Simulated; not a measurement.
The numbers below are computed, except where a source is named.
All-electron atom: Sr15+ in [Ar] 3d5.

Code: a radial shooting solver on a logarithmic mesh with Libxc functionals. Model: scalar-relativistic Kohn-Sham, OLYP, spin-unpolarised, spherical densities, point nucleus.

Energy parts (eV):
total: -83636.631
kinetic: 85855.541
electron-nucleus: -191037.536
Hartree: 24029.245
exchange-correlation: -2483.881

Orbitals (lengths in bohr, moments of r in powers of bohr):
orbital,occ.,eigenvalue (eV),<r>
1s,2,-16394.89,0.03917
2s,2,-2616.817,0.1720
2p,6,-2377.996,0.1499
3s,2,-735.5006,0.4636
3p,6,-657.4156,0.4605
3d,5,-534.3055,0.4305
4s,0,-326.3184,0.9980
4p,0,-299.0484,1.029

The highest occupied level is 3d at -534.31 eV. The density falls to 0.001 e/bohr^3 at r = 1.38 bohr.

The run behind this took 0.11 s of wall time on one thread (processor not recorded).
